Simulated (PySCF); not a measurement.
# A series of derivatives of CC#[N+][GaH3-]

Parent skeleton `[CH3:1][C:2]#[N+:3][GaH3-:4]`; one hydrogen on atom 1 is replaced by X. Hydrogens on one atom are averaged.

PySCF calculation with shielding tensors at PBE0/pcSseg-1 (GIAO) and PBE0-D3(BJ)/def2-SVP structure; isolated molecule, a single conformation, non-relativistic Hamiltonian, equivalent nuclei averaged.

δ = σ(ref) − σ, references computed at the same level: TMS for 13C (σref 184.41) and 1H (σref 31.27); NH3 for 15N (σref 265.67); 71Ga (σref 1710.18) against GaH4-.

(1) Give δ (ppm) for X = COOCH3, SO3H, OCHO.

(2) Which position responds most, and to which substituents?

Answers

(1) 
```
     X                    SMILES    C1     C2     N3    Ga4  H(C1)  H(Ga4)
COOCH3     COC(=O)CC#[N+][GaH3-]  23.8  122.2  261.4  177.0   3.26    4.28
  SO3H  O=S(=O)(O)CC#[N+][GaH3-]  43.3  118.1  274.8  192.0   3.93    4.40
  OCHO        O=COCC#[N+][GaH3-]  49.2  123.0  271.1  187.4   4.63    4.38
```

(2) C1: from 23.8 ppm with COOCH3 to 49.2 ppm with OCHO.

Experimental scales use liquid or dissolved standards, which lie at an offset from isolated NH3 (liquid NH3: subtract about 20 ppm). Unscaled 15N shifts of sp2 nitrogen often come out too high even then, by a few to some tens of ppm.

Cost: 3 timed runs behind this (PBE0/pcSseg-1 NMR shielding; inputs of 13 to 16 atoms) took 20 to 61 s of wall time each, on one thread of various Arm Neoverse processors. The hosts were shared with other jobs, which can slow a run.
